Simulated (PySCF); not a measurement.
## Nonlinear optical response: `c1(B(F)F)ccccn1`, C₅H₄BF₂N

Geometry:
| atom | x (Å) | y (Å) | z (Å) |
| --- | --- | --- | --- |
| F1 | 3.110 | -1.265 | -0.462 |
| B2 | 2.399 | -0.178 | -0.275 |
| F3 | 3.112 | 0.935 | -0.237 |
| C4 | 0.842 | -0.156 | -0.107 |
| C5 | 0.159 | 1.051 | 0.087 |
| C6 | -1.219 | 1.039 | 0.231 |
| C7 | -1.880 | -0.177 | 0.180 |
| C8 | -1.122 | -1.327 | -0.014 |
| N9 | 0.186 | -1.322 | -0.153 |
| H10 | 0.714 | 1.976 | 0.122 |
| H11 | -1.764 | 1.960 | 0.381 |
| H12 | -2.952 | -0.236 | 0.288 |
| H13 | -1.590 | -2.302 | -0.060 |

Method: quadratic response PBE0/aug-cc-pVDZ first hyperpolarisability, Taylor convention, gas phase in PySCF. Geometry: GFN2-xTB.

**Question.** Give β for the processes computed.

**Answer.** In 10⁻³⁰ esu, Taylor convention; the vector part is βᵢ = ⅓ Σⱼ (βᵢⱼⱼ + βⱼᵢⱼ + βⱼⱼᵢ); β∥ is 3/5 of the vector part along the dipole, the dipole points from − to +:
| process | λ (nm) | β vector norm | β∥ | β HRS | depolarisation ratio |
| --- | --- | --- | --- | --- | --- |
| static β(0;0,0) | ∞ | 0.41 | 0.20 | 0.39 | 1.80 |
| second harmonic β(−2ω;ω,ω) | 1064 | 0.73 | 0.38 | 0.53 | 2.12 |
| Pockels β(−ω;ω,0) | 1064 | 0.50 | 0.25 | – | – |
| second harmonic β(−2ω;ω,ω) | 800 | 1.10 | 0.58 | 0.68 | 2.45 |
| Pockels β(−ω;ω,0) | 800 | 0.58 | 0.30 | – | – |

**Question.** Which lowest excitations, dipole and polarisabilities go with it?

**Answer.** S1 4.08 eV (f = 0.002); S2 4.87 eV (f = 0.002); S3 5.34 eV (f = 0.082); dipole 3.85 D; isotropic α 76.2 au static, 77.1 au at 1064 nm, 77.8 au at 800 nm, 80.2 au at 532 nm, 84.0 au at 400 nm.

Time and hardware: a run of the PySCF calculation behind this (13 atoms in its input) took 58 s of wall time on one thread of Intel Xeon Platinum 8375C, with a peak memory of 0.85 GiB. The host was shared, so the time is rough.
